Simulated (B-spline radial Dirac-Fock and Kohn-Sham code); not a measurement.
# Form factor and incoherent scattering function of Tb²⁵⁺

System: terbium as Tb²⁵⁺, [Kr] 4d4.

Input file task.json (cfg lists n, l and occupation; rrms is the nuclear radius in fm):

```json
{"items": [{
  "Z": 65,
  "q": 25,
  "cfg": [[1, 0, 2], [2, 0, 2], [2, 1, 6], [3, 0, 2], [3, 1, 6], [3, 2, 10], [4, 0, 2], [4, 1, 6], [4, 2, 4]],
  "A": 159,
  "rrms": 5.06,
  "do": ["scatter"],
  "s": [0.0, 0.05, 0.06, 0.07, 0.09, 0.11, 0.13, 0.16, 0.19, 0.23, 0.27, 0.33, 0.4, 0.48, 0.58, 0.7, 0.85, 1.03, 1.24, 1.5, 1.81, 2.19, 2.64],
  "pz": [0, 0.1, 0.2, 0.3, 0.4, 0.5, 0.6, 0.8, 1.0, 1.2, 1.4, 1.6, 1.8, 2.0, 2.5, 3.0, 4.0, 5.0, 7.0, 10.0, 15.0, 20.0, 30.0, 40.0, 60.0, 100.0],
  "hv_scatter": [1000, 2000, 8047.8, 17479.3, 20000, 30000, 50000, 200000]
}]}
```

Command: `python xray_run.py task.json out`

Model: configuration-average Dirac-Fock orbitals. Program: an atomic code on a B-spline grid. f₀ is the Fourier transform of the spherical electron density, S the Waller-Hartree incoherent function, and s = sin θ/λ.

```csv
s (Å⁻¹),f₀,S
0,40.000,0.000
0.05,39.911,0.080
0.06,39.872,0.115
0.07,39.826,0.156
0.09,39.714,0.256
0.11,39.574,0.381
0.13,39.407,0.529
0.16,39.108,0.792
0.19,38.753,1.102
0.23,38.196,1.581
0.27,37.553,2.127
0.33,36.445,3.045
0.4,34.977,4.223
0.48,33.135,5.647
0.58,30.712,7.448
0.7,27.817,9.540
0.85,24.489,11.964
1.03,21.167,14.574
1.24,18.235,17.222
1.5,15.603,19.934
1.81,13.158,22.511
2.19,10.584,25.064
2.64,8.142,27.542
```

f₀ starts at the number of electrons, 40, and has fallen to half at s ≈ 1.11 Å⁻¹. The sum of ⟨r²⟩ over the electrons is 4.824 bohr².

Values without a named source are computed, but for edge energies of neutral atoms, which are taken from tables.
